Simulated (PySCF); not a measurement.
PySCF input for Ga(F)2(Me) (CH3F2Ga), SMILES [CH3][Ga]([F])[F], PBE0/def2-TZVPD. Coordinates come from a PBE0-D3(BJ)/def2-SVP optimisation.

```python
import numpy as np
from pyscf import gto, scf, dft, lo
from pyscf.data import radii
from pyscf.prop.polarizability import rks as pol

mol = gto.M(
    atom='''
    Ga   -0.01131814   -0.00328594   -0.00000000
    F    -1.00385893    0.00351829   -1.43868860
    F    -1.00385891    0.00351829    1.43868861
    C     1.92286117    0.00000636   -0.00000001
    H     2.30280283   -0.50154892    0.90021185
    H     2.27755018    1.04159455   -0.00000001
    H     2.30280282   -0.50154892   -0.90021187
    ''',
    basis='def2-TZVPD',
    charge=0,
    spin=0,
    symmetry=True,
    max_memory=1600,
    verbose=4,
)
mf = dft.RKS(mol, xc='pbe0').density_fit(auxbasis='def2-universal-jkfit')
mf.grids.level = 3
mf.conv_tol = 1e-10
mf.max_cycle = 100
mf.kernel()
mf.analyze()

# [left out here: the lines that compute and print the populations, bond orders and multipoles]
```

Output:

```
PySCF version 2.14.0

[INPUT] verbose = 4
[INPUT] num. atoms = 7
[INPUT] num. electrons = 58
[INPUT] charge = 0
[INPUT] spin (= nelec alpha-beta = 2S) = 0
[INPUT] symmetry True subgroup None
[INPUT] Mole.unit = angstrom
[INPUT] Symbol           X                Y                Z      unit          X                Y                Z       unit  Magmom
[INPUT]  1 Ga    -0.011318140000  -0.003285940000   0.000000000000 AA   -0.021388184839  -0.006209526662   0.000000000000 Bohr   0.0
[INPUT]  2 F     -1.003858930000   0.003518290000  -1.438688600000 AA   -1.897018445399   0.006648604527  -2.718727432534 Bohr   0.0
[INPUT]  3 F     -1.003858910000   0.003518290000   1.438688610000 AA   -1.897018407604   0.006648604527   2.718727451431 Bohr   0.0
[INPUT]  4 C      1.922861170000   0.000006360000  -0.000000010000 AA    3.633680986861   0.000012018658  -0.000000018897 Bohr   0.0
[INPUT]  5 H      2.302802830000  -0.501548920000   0.900211850000 AA    4.351666667573  -0.947790096871   1.701153850588 Bohr   0.0
[INPUT]  6 H      2.277550180000   1.041594550000  -0.000000010000 AA    4.303946075154   1.968328432340  -0.000000018897 Bohr   0.0
[INPUT]  7 H      2.302802820000  -0.501548920000  -0.900211870000 AA    4.351666648676  -0.947790096871  -1.701153888383 Bohr   0.0

nuclear repulsion = 288.974868178537
point group symmetry = Cs
symmetry origin: [-1.62907418e-09 -1.62907425e-09 -3.06268421e-17]
symmetry axis x: [ 1.00000000e+00  3.15819199e-11 -3.81863742e-10]
symmetry axis y: [-3.15819199e-11  1.00000000e+00  1.84301879e-12]
symmetry axis z: [ 3.81863742e-10 -1.84266579e-12  1.00000000e+00]
num. orbitals of irrep A' = 117
num. orbitals of irrep A" = 81
number of shells = 74
number of NR pGTOs = 301
number of NR cGTOs = 198
basis = def2-TZVPD
ecp = {}


[settings echo left out]
init E= -2163.61477420912
HOMO (A') = -0.371789720055915  LUMO (A') = -0.0860692652859666  gap/eV = 7.77485
cycle= 1 E= -2163.98205110599  delta_E= -0.367  |g|= 1.15  |ddm|= 2.43
[...]
MO #153 (A' #92), energy= 3.35051404577049 occ= 0
MO #154 (A' #93), energy= 3.46081204279758 occ= 0
MO #155 (A' #94), energy= 3.47695301835433 occ= 0
MO #156 (A" #62), energy= 3.53186757201885 occ= 0
MO #157 (A" #63), energy= 3.54375488512328 occ= 0
MO #158 (A' #95), energy= 3.61646824217544 occ= 0
MO #159 (A' #96), energy= 3.64372193725377 occ= 0
MO #160 (A' #97), energy= 3.6877158584463 occ= 0
MO #161 (A" #64), energy= 3.73082047057974 occ= 0
MO #162 (A" #65), energy= 3.82614830259126 occ= 0
MO #163 (A' #98), energy= 3.86181428347491 occ= 0
MO #164 (A" #66), energy= 4.27249871241551 occ= 0
MO #165 (A' #99), energy= 4.27468929281677 occ= 0
MO #166 (A" #67), energy= 4.31421797730892 occ= 0
MO #167 (A' #100), energy= 4.34063101107825 occ= 0
MO #168 (A' #101), energy= 4.44535892433678 occ= 0
MO #169 (A" #68), energy= 4.50045489927268 occ= 0
MO #170 (A' #102), energy= 4.57682240896719 occ= 0
MO #171 (A' #103), energy= 5.80942414444379 occ= 0
MO #172 (A" #69), energy= 6.91173232666435 occ= 0
MO #173 (A" #70), energy= 6.921634949699 occ= 0
MO #174 (A" #71), energy= 6.92182008966507 occ= 0
MO #175 (A' #104), energy= 6.9224351522623 occ= 0
MO #176 (A' #105), energy= 6.92385500531539 occ= 0
MO #177 (A" #72), energy= 6.93123563402515 occ= 0
MO #178 (A' #106), energy= 6.95483534960385 occ= 0
MO #179 (A' #107), energy= 6.95615381146885 occ= 0
MO #180 (A' #108), energy= 7.0024251859965 occ= 0
MO #181 (A' #109), energy= 7.02177765068199 occ= 0
MO #182 (A" #73), energy= 7.02519091188074 occ= 0
MO #183 (A" #74), energy= 7.0661113241328 occ= 0
MO #184 (A" #75), energy= 7.10528909049931 occ= 0
MO #185 (A' #110), energy= 7.11582221344188 occ= 0
MO #186 (A" #76), energy= 8.52542415991999 occ= 0
MO #187 (A' #111), energy= 8.53372608089704 occ= 0
MO #188 (A" #77), energy= 8.53994581504152 occ= 0
MO #189 (A' #112), energy= 8.54141137470083 occ= 0
MO #190 (A' #113), energy= 8.58756008686654 occ= 0
MO #191 (A' #114), energy= 8.64131382093091 occ= 0
MO #192 (A" #78), energy= 8.6472864026132 occ= 0
MO #193 (A" #79), energy= 8.75039856497749 occ= 0
MO #194 (A' #115), energy= 8.97199649704749 occ= 0
MO #195 (A" #80), energy= 8.98877065013334 occ= 0
MO #196 (A' #116), energy= 22.3733887031774 occ= 0
MO #197 (A' #117), energy= 57.2474471779082 occ= 0
MO #198 (A" #81), energy= 57.2495371110743 occ= 0
 ** Mulliken pop on meta-lowdin orthogonal AOs  **
 ** Mulliken pop  **
pop of  0 Ga 1s           1.99997
pop of  0 Ga 2s           1.99959
pop of  0 Ga 3s           1.99508
pop of  0 Ga 4s           0.82136
pop of  0 Ga 5s           0.00793
pop of  0 Ga 6s           0.00076
pop of  0 Ga 7s           0.00085
pop of  0 Ga 2px          1.99996
pop of  0 Ga 2py          1.99996
pop of  0 Ga 2pz          1.99996
pop of  0 Ga 3px          1.99983
pop of  0 Ga 3py          1.99980
pop of  0 Ga 3pz          1.99982
pop of  0 Ga 4px          0.45936
pop of  0 Ga 4py          0.18986
pop of  0 Ga 4pz          0.31181
pop of  0 Ga 5px          0.01058
pop of  0 Ga 5py          0.00333
pop of  0 Ga 5pz          0.01104
pop of  0 Ga 6px          0.00012
pop of  0 Ga 6py          0.00022
pop of  0 Ga 6pz          0.00013
pop of  0 Ga 3dxy         1.99922
pop of  0 Ga 3dyz         1.99961
pop of  0 Ga 3dz^2        1.99880
pop of  0 Ga 3dxz         1.99780
pop of  0 Ga 3dx2-y2      1.99644
pop of  0 Ga 4dxy         0.00146
pop of  0 Ga 4dyz         0.00358
pop of  0 Ga 4dz^2        0.00405
pop of  0 Ga 4dxz         0.00248
pop of  0 Ga 4dx2-y2      0.00114
pop of  0 Ga 5dxy         0.00039
pop of  0 Ga 5dyz         0.00182
pop of  0 Ga 5dz^2        0.00113
pop of  0 Ga 5dxz         0.00040
pop of  0 Ga 5dx2-y2      0.00041
pop of  0 Ga 6dxy         0.00040
pop of  0 Ga 6dyz         0.00015
pop of  0 Ga 6dz^2        0.00038
pop of  0 Ga 6dxz         0.00079
pop of  0 Ga 6dx2-y2      0.00028
pop of  0 Ga 7dxy         0.00014
pop of  0 Ga 7dyz         0.00008
pop of  0 Ga 7dz^2        0.00016
pop of  0 Ga 7dxz         0.00012
pop of  0 Ga 7dx2-y2      0.00013
pop of  0 Ga 4f-3         0.00036
pop of  0 Ga 4f-2         0.00130
pop of  0 Ga 4f-1         0.00089
pop of  0 Ga 4f+0         0.00194
pop of  0 Ga 4f+1         0.00106
pop of  0 Ga 4f+2         0.00069
pop of  0 Ga 4f+3         0.00046
pop of  1 F 1s            1.99997
pop of  1 F 2s            1.85867
pop of  1 F 3s            0.00205
pop of  1 F 4s            0.00087
pop of  1 F 5s            0.00078
pop of  1 F 6s            0.00048
pop of  1 F 2px           1.89321
pop of  1 F 2py           1.91250
pop of  1 F 2pz           1.83302
pop of  1 F 3px           0.00275
pop of  1 F 3py           0.00189
pop of  1 F 3pz           0.00154
pop of  1 F 4px           0.00078
pop of  1 F 4py           0.00069
pop of  1 F 4pz           0.00088
pop of  1 F 5px           0.00064
pop of  1 F 5py           0.00091
pop of  1 F 5pz           0.00067
pop of  1 F 3dxy          0.00046
pop of  1 F 3dyz          0.00083
pop of  1 F 3dz^2         0.00151
pop of  1 F 3dxz          0.00215
pop of  1 F 3dx2-y2       0.00050
pop of  1 F 4dxy          0.00017
pop of  1 F 4dyz          0.00023
pop of  1 F 4dz^2         0.00052
pop of  1 F 4dxz          0.00086
pop of  1 F 4dx2-y2       0.00017
pop of  1 F 5dxy          0.00005
pop of  1 F 5dyz          0.00003
pop of  1 F 5dz^2         0.00022
pop of  1 F 5dxz          0.00019
pop of  1 F 5dx2-y2       0.00003
pop of  1 F 4f-3          0.00000
pop of  1 F 4f-2          0.00001
pop of  1 F 4f-1          0.00001
pop of  1 F 4f+0          0.00002
pop of  1 F 4f+1          0.00006
pop of  1 F 4f+2          0.00003
pop of  1 F 4f+3          0.00000
pop of  2 F 1s            1.99997
pop of  2 F 2s            1.85867
pop of  2 F 3s            0.00205
pop of  2 F 4s            0.00087
pop of  2 F 5s            0.00078
pop of  2 F 6s            0.00048
pop of  2 F 2px           1.89321
pop of  2 F 2py           1.91250
pop of  2 F 2pz           1.83302
pop of  2 F 3px           0.00275
pop of  2 F 3py           0.00189
pop of  2 F 3pz           0.00154
pop of  2 F 4px           0.00078
pop of  2 F 4py           0.00069
pop of  2 F 4pz           0.00088
pop of  2 F 5px           0.00064
pop of  2 F 5py           0.00091
pop of  2 F 5pz           0.00067
pop of  2 F 3dxy          0.00046
pop of  2 F 3dyz          0.00083
pop of  2 F 3dz^2         0.00151
pop of  2 F 3dxz          0.00215
pop of  2 F 3dx2-y2       0.00050
pop of  2 F 4dxy          0.00017
pop of  2 F 4dyz          0.00023
pop of  2 F 4dz^2         0.00052
pop of  2 F 4dxz          0.00086
pop of  2 F 4dx2-y2       0.00017
pop of  2 F 5dxy          0.00005
pop of  2 F 5dyz          0.00003
pop of  2 F 5dz^2         0.00022
pop of  2 F 5dxz          0.00019
pop of  2 F 5dx2-y2       0.00003
pop of  2 F 4f-3          0.00000
pop of  2 F 4f-2          0.00001
pop of  2 F 4f-1          0.00001
pop of  2 F 4f+0          0.00002
pop of  2 F 4f+1          0.00006
pop of  2 F 4f+2          0.00003
pop of  2 F 4f+3          0.00000
pop of  3 C 1s            1.99990
pop of  3 C 2s            1.07912
pop of  3 C 3s            0.00152
pop of  3 C 4s            0.00246
pop of  3 C 5s            0.00030
pop of  3 C 6s            0.00027
pop of  3 C 2px           1.20311
pop of  3 C 2py           1.14025
pop of  3 C 2pz           1.14515
pop of  3 C 3px           0.00134
pop of  3 C 3py           0.00081
pop of  3 C 3pz           0.00095
pop of  3 C 4px           0.00042
pop of  3 C 4py           0.00015
pop of  3 C 4pz           0.00027
pop of  3 C 3dxy          0.00014
pop of  3 C 3dyz          0.00096
pop of  3 C 3dz^2         0.00114
pop of  3 C 3dxz          0.00024
pop of  3 C 3dx2-y2       0.00093
pop of  3 C 4dxy          0.00051
pop of  3 C 4dyz          0.00024
pop of  3 C 4dz^2         0.00023
pop of  3 C 4dxz          0.00053
pop of  3 C 4dx2-y2       0.00025
pop of  3 C 5dxy          0.00008
pop of  3 C 5dyz          0.00015
pop of  3 C 5dz^2         0.00009
pop of  3 C 5dxz          0.00027
pop of  3 C 5dx2-y2       0.00027
pop of  3 C 4f-3          0.00008
pop of  3 C 4f-2          0.00002
pop of  3 C 4f-1          0.00091
pop of  3 C 4f+0          0.00000
pop of  3 C 4f+1          0.00037
pop of  3 C 4f+2          0.00001
pop of  3 C 4f+3          0.00049
pop of  4 H 1s            0.84136
pop of  4 H 2s            0.00333
pop of  4 H 3s            0.00220
pop of  4 H 2px           0.00041
pop of  4 H 2py           0.00021
pop of  4 H 2pz           0.00059
pop of  4 H 3px           0.00030
pop of  4 H 3py           0.00036
pop of  4 H 3pz           0.00028
pop of  5 H 1s            0.84031
pop of  5 H 2s            0.00325
pop of  5 H 3s            0.00212
pop of  5 H 2px           0.00054
pop of  5 H 2py           0.00071
pop of  5 H 2pz           0.00007
pop of  5 H 3px           0.00032
pop of  5 H 3py           0.00020
pop of  5 H 3pz           0.00042
pop of  6 H 1s            0.84136
pop of  6 H 2s            0.00333
pop of  6 H 3s            0.00220
pop of  6 H 2px           0.00041
pop of  6 H 2py           0.00021
pop of  6 H 2pz           0.00059
pop of  6 H 3px           0.00030
pop of  6 H 3py           0.00036
pop of  6 H 3pz           0.00028
 [note: PySCF takes these on meta-Lowdin orbitals]
 ** Mulliken atomic charges  **
charge of    0Ga =      1.17060
charge of    1F =     -0.52035
charge of    2F =     -0.52035
charge of    3C =     -0.58390
charge of    4H =      0.15097
charge of    5H =      0.15207
charge of    6H =      0.15097
Dipole moment(X, Y, Z, Debye):  3.58916, -0.00860, -0.00000
Mulliken charges [ 0.8034 -0.3643 -0.3643 -0.7793  0.2579  0.1887  0.2579] spin [0. 0. 0. 0. 0. 0. 0.]
lowdin charges [ 0.6597 -0.2663 -0.2663 -0.1736  0.0161  0.0143  0.0161] spin [0. 0. 0. 0. 0. 0. 0.]
meta_lowdin charges [ 1.1706 -0.5204 -0.5204 -0.5839  0.151   0.1521  0.151 ] spin [0. 0. 0. 0. 0. 0. 0.]
IAO charges [ 1.2983 -0.54   -0.54   -0.761   0.1806  0.1814  0.1806] spin [0. 0. 0. 0. 0. 0. 0.]
bond order Ga1-F2: Mayer 0.913, Wiberg (Lowdin) 1.510
bond order Ga1-F3: Mayer 0.913, Wiberg (Lowdin) 1.510
bond order F2-F3: Mayer 0.006, Wiberg (Lowdin) 0.170
bond order Ga1-C4: Mayer 0.912, Wiberg (Lowdin) 0.962
bond order F2-C4: Mayer 0.036, Wiberg (Lowdin) 0.157
bond order F3-C4: Mayer 0.036, Wiberg (Lowdin) 0.157
bond order Ga1-H5: Mayer 0.045, Wiberg (Lowdin) 0.154
bond order C4-H5: Mayer 0.954, Wiberg (Lowdin) 0.976
bond order Ga1-H6: Mayer 0.071, Wiberg (Lowdin) 0.160
bond order C4-H6: Mayer 0.980, Wiberg (Lowdin) 0.976
bond order H5-H6: Mayer 0.044, Wiberg (Lowdin) 0.132
bond order Ga1-H7: Mayer 0.045, Wiberg (Lowdin) 0.154
bond order C4-H7: Mayer 0.954, Wiberg (Lowdin) 0.976
bond order H5-H7: Mayer 0.040, Wiberg (Lowdin) 0.130
bond order H6-H7: Mayer 0.044, Wiberg (Lowdin) 0.132
dipole / D [ 3.5892 -0.0086 -0.    ] traceless quadrupole (Buckingham) / D A [[-0.1371  0.0921 -0.    ]
 [ 0.0921  7.5824 -0.    ]
 [-0.     -0.     -7.4453]]
ESP charges [ 1.1964 -0.4752 -0.4752 -1.0211  0.2578  0.2594  0.2578]
Isotropic polarizability 38.5927544355
Polarizability anisotropy 12.3256987797
```

The run converged.

Cost: very roughly 50 core-seconds.
